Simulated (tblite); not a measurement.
C₅H₇F₂NOSi.
Structure used (GFN2-xTB), in Å, numbered top down from 1:
```xyz
17
C5H7F2NOSi angstrom
N      0.112    2.825   -0.513
C     -0.126    1.729   -0.294
C     -0.401    0.332   -0.033
C     -1.914    0.112   -0.137
F     -2.576    0.813    0.813
F     -2.223   -1.188    0.074
C      0.113   -0.029    1.383
O      1.480   -0.306    1.326
Si     2.068   -0.710   -0.145
C      0.384   -0.525   -1.036
H     -2.321    0.402   -1.118
H     -0.050    0.795    2.085
H     -0.422   -0.913    1.746
H      3.036    0.295   -0.560
H      2.530   -2.090   -0.133
H      0.418   -0.046   -2.012
H     -0.115   -1.486   -1.156
```

All values are computed: GFN2-xTB (tblite) harmonic vibrations without scaling, gas phase. This tight-binding method is rough: wavenumbers can miss measured ones by several per cent, in bad cases by 10 to 20. Modes of hydrogen on silicon can be 10 to 20 % off. One conformer, not necessarily the lowest.

Harmonic wavenumbers (cm⁻¹): 64.1, 71.8, 108.9, 125.5, 179.6, 182.3, 255.2, 327.9, 406.2, 434.6, 467.5, 481.3, 541.9, 569.3, 576.4, 649.9, 686.9, 748.9, 754.4, 782.3, 787.7, 823.6, 939.5, 1023.3, 1037.1, 1046.4, 1109.7, 1120.7, 1128.2, 1178.2, 1230.0, 1256.3, 1268.1, 1294.1, 1325.3, 1470.4, 1477.1, 2335.6, 2349.4, 2410.5, 2899.1, 2928.2, 2961.0, 2996.2, 3022.9.

A = 1704, B = 940.0, C = 771.5 MHz; mass 163.026 u (most abundant isotopes); point group C1, symmetry number 1.

Zero-point energy?

Half the sum of the wavenumbers: 24917 cm⁻¹ = 298.07 kJ/mol.

What is S at 400 K and 1 bar for an ideal gas of classical rigid rotors and harmonic oscillators?

Translation 178.49, rotation 128.95, vibration 169.97: S = 477.4 J/(mol K).

And Cp and H(400 K) − H(0)?

Cp = 209.06 J/(mol K), of which vibrations give 175.80 (their classical limit is 45 R = 374.2); H(400 K) − H(0) = 49.30 kJ/mol without the zero-point energy, 35.99 from vibrations.

Which modes carry the vibrational entropy at 400 K?

64.1 cm⁻¹: 20.53; 71.8 cm⁻¹: 19.59; 108.9 cm⁻¹: 16.16; 125.5 cm⁻¹: 15.00; 179.6 cm⁻¹: 12.09; 182.3 cm⁻¹: 11.97 J/(mol K); the other 39 give 74.62 together.

What must be added to the electronic energy to get the Gibbs energy at 400 K and 1 bar?

ZPE + [H(400 K) − H(0)] − T·S = 298.07 + 49.30 − 190.96 = 156.41 kJ/mol.

How do the functions run with temperature in this model?

```
T (K)  S (J/(mol K))  Cp (J/(mol K))  H − H(0) (kJ/mol)  G − H(0) (kJ/mol)  ln q(vib)
  100          295.5            79.2               5.45             -24.10       1.56
  200          364.0           124.1              15.58             -57.21       4.20
  300          423.0           169.6              30.30             -96.61       6.91
  500          527.6           240.7              71.85            -191.95      12.30
  800          655.6           302.2             154.25            -370.21      19.91
 1000          725.8           327.2             217.33            -508.51      24.52
```

q(vib) and H(0) count from the zero-point level.

Blend soft modes into free rotors: weight 1/[1 + (100 cm⁻¹/ν̃)⁴] for the oscillator and the rest for a rotor with moment μB/(μ + B), μ = h/(8π²ν), B = 10⁻⁴⁴ kg m². What vibrational entropy results?

158.88 J/(mol K) in place of 169.97, which changes −T·S at 400 K by +4.44 kJ/mol.

Hindered rotation and anharmonicity are outside this model. Other conformers, if any are populated, would add a mixing term that is left out. The structure is chiral; the term R ln 2 for an equal mix with its mirror image is left out.
